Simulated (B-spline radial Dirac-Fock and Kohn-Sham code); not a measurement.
Relative photoemission cross sections at Al Kα (taken as 1486.9 eV): 4s, 4p1/2, 4p3/2, Ta to U

Calculated with a B-spline atomic structure program, using independent-particle photoionisation in a Dirac-Hartree-Slater potential with a Latter tail, all multipoles, thresholds from Dirac-Fock ΔSCF. Cross sections are relative to C 1s, computed as 13.92 kb at this energy; β is from the dipole term. Free atoms in their tabulated ground configurations, whose changes along a row show as steps; without correlation, outer binding energies come out low.

```
 Z  element  σ 4s  σ 4p1/2  σ 4p3/2  β 4p3/2  binding 4p3/2 (eV)
73       Ta  1.82     2.09     5.07     1.52               415.1
74        W  1.85     2.11     5.22     1.50               438.0
75       Re  1.88     2.13     5.37     1.48               461.6
76       Os  1.90     2.14     5.51     1.46               485.9
80       Hg  1.98     2.15     6.12     1.35               588.7
81       Tl  2.00     2.14     6.27     1.32               622.3
82       Pb  2.01     2.13     6.43     1.28               656.8
86       Rn  2.02     2.01     7.03     1.11               803.9
88       Ra  2.01     1.92     7.33     1.01               892.8
89       Ac  2.00     1.86     7.48     0.95               937.2
90       Th  2.00     1.81     7.62     0.88               982.3
91       Pa  1.98     1.74     7.76     0.82              1017.0
92        U  1.96     1.68     7.89     0.74              1057.2
```
